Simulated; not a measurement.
Reactions of `O=CO[SiH2][SiH2]O`.

Gas-phase electronic energies from the program, PBE0-D4/def2-TZVP geometries. CCSD(T)/CBS adds triple-zeta CCSD(T) − MP2 to the extrapolated MP2 energy (def2 sets, frozen cores). This one scheme is used for every species. Functionals use def2-TZVPP. For Ge outer-core shells are correlated without core-valence functions, which leaves a few kJ/mol of doubt a bond. Scalar relativity is left out up to krypton. One conformer a species, not always the lowest.

```csv
reaction,ωB97X-V (kcal/mol)
`O=CO[SiH2][SiH2]O` + `C[S][GeH3]` → `O=CO[SiH2][SiH3]` + `OC[S][GeH3]`,40.7
`O=CO[SiH2][SiH2]O` + H₂S → `O[SiH2][SiH2]S` + `O=CO`,7.8
`O=CO[SiH2][SiH2]O` + `BS` → `BSC=O` + `O[SiH2][SiH2]O`,14.0
`O=CO[SiH2][SiH2]O` + `OCC[SiH2]S` → `OC[SiH2][SiH2]O` + `O=COC[SiH2]S`,43.4
`O=CO[SiH2][SiH2]O` + `NBO` → `OBN[SiH2]O` + `O=CO[SiH3]`,-11.4
`O=CO[SiH2][SiH2]O` + `OBN[SiH3]` → `OBN[SiH2]O` + `O=CO[SiH2][SiH3]`,-1.1
`O=CO[SiH2][SiH2]O` + `N[SiH2][SiH3]` → `O[SiH2]N[SiH2][SiH3]` + `O=CO[SiH3]`,-17.2
`O=CO[SiH2][SiH2]O` + `COCCCl` → `O[SiH2][SiH2]CCl` + `COCOC=O`,28.9
`O=CO[SiH2][SiH2]O` + H–F → `O[SiH2][SiH2]F` + `O=CO`,-7.6
`O=CO[SiH2][SiH2]O` + `NCF` → `O=CNCF` + `O[SiH2][SiH2]O`,3.2
```

Problem. Give the CCSD(T)/CBS values in the same order. (Estimate.)

Solution. The calculation gave: 42.0, 7.8, 11.7, 44.5, -12.8, -1.6, -18.5, 30.2, -6.0, 2.9 kcal/mol.

Largest T1 diagnostic: 0.018, for `BSC=O`.

Wall times of runs on species here (2 to 14 atoms): PBE0-D4/def2-TZVPP single point (26 runs), 0.15 to 7.5 s each on 2 to 4 threads, plus one NVIDIA H100 GPU for 3 of the runs; PBE0-D4/def2-TZVP vibrational analysis (18 runs), 1.2 s to 3.7 min each on 2 to 4 threads. They ran on various AMD EPYC, Arm Neoverse and Intel Xeon processors (where recorded). Some hosts and some GPUs were shared, so the times are rough. The program was a development build.
